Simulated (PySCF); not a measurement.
`InChI=1S/C5H4BrNO/c6-5-2-1-3-7(8)4-5/h1-4H`

Molfile (atoms numbered from 1):
```
C5H4BrNO
     RDKit          3D

 12 12  0  0  0  0  0  0  0  0999 V2000
   -1.9048    2.3117   -0.0776 O   0  0  0  0  0  0  0  0  0  0  0  0
   -1.3967    1.1745   -0.0241 N   0  0  0  0  0  0  0  0  0  0  0  0
   -2.1812    0.0509    0.0382 C   0  0  0  0  0  0  0  0  0  0  0  0
   -1.6240   -1.2106    0.0972 C   0  0  0  0  0  0  0  0  0  0  0  0
   -0.2423   -1.3922    0.0957 C   0  0  0  0  0  0  0  0  0  0  0  0
    0.5396   -0.2403    0.0322 C   0  0  0  0  0  0  0  0  0  0  0  0
    2.4157   -0.3644    0.0236 Br  0  0  0  0  0  0  0  0  0  0  0  0
   -0.0344    1.0179   -0.0264 C   0  0  0  0  0  0  0  0  0  0  0  0
   -3.2488    0.2655    0.0356 H   0  0  0  0  0  0  0  0  0  0  0  0
   -2.2950   -2.0704    0.1454 H   0  0  0  0  0  0  0  0  0  0  0  0
    0.2112   -2.3818    0.1415 H   0  0  0  0  0  0  0  0  0  0  0  0
    0.5214    1.9524   -0.0775 H   0  0  0  0  0  0  0  0  0  0  0  0
  1  2  1  0
  2  3  2  0
  3  4  1  0
  4  5  2  0
  5  6  1  0
  6  7  1  0
  6  8  2  0
  8  2  1  0
  3  9  1  0
  4 10  1  0
  5 11  1  0
  8 12  1  0
M  CHG  2   1  -1   2   1
M  END
```

Theory: PySCF, quadratic response CAM-B3LYP/aug-cc-pVDZ first hyperpolarisability, Taylor convention, gas phase. Geometry: PBE0-D3(BJ)/def2-SVP.

The calculation is non-relativistic, which matters for the atoms heavier than Zn.

Task: Give β for the processes computed.

Result: In au, Taylor convention; the vector part is βᵢ = ⅓ Σⱼ (βᵢⱼⱼ + βⱼᵢⱼ + βⱼⱼᵢ); β∥ is 3/5 of the vector part along the dipole, the dipole points from − to +:
```tsv
process	λ (nm)	β vector norm	β∥	β HRS	depolarisation ratio
static β(0;0,0)	∞	259.2	-155.5	112.0	4.39
second harmonic β(−2ω;ω,ω)	1907	275.5	-165.2	118.5	4.44
Pockels β(−ω;ω,0)	1907	264.4	-158.6	–	–
second harmonic β(−2ω;ω,ω)	1064	321.1	-192.6	136.2	4.63
Pockels β(−ω;ω,0)	1064	276.7	-166.0	–	–
```

Task: Which lowest excitations, dipole and polarisabilities go with it?

Result: S1 4.38 eV (f = 0.022); S2 4.43 eV (f = 0.000); S3 4.78 eV (f = 0.197); dipole 3.67 D; isotropic α 95.7 au static, 96.2 au at 1907 nm, 97.2 au at 1064 nm, 97.6 au at 953.5 nm, 102.7 au at 532 nm.

Time and hardware: the PySCF run behind this (12 atoms in its input) took 59 s (wall time) on one thread of Arm Neoverse V1, with a peak memory of 1.2 GiB. The host was shared with other jobs.
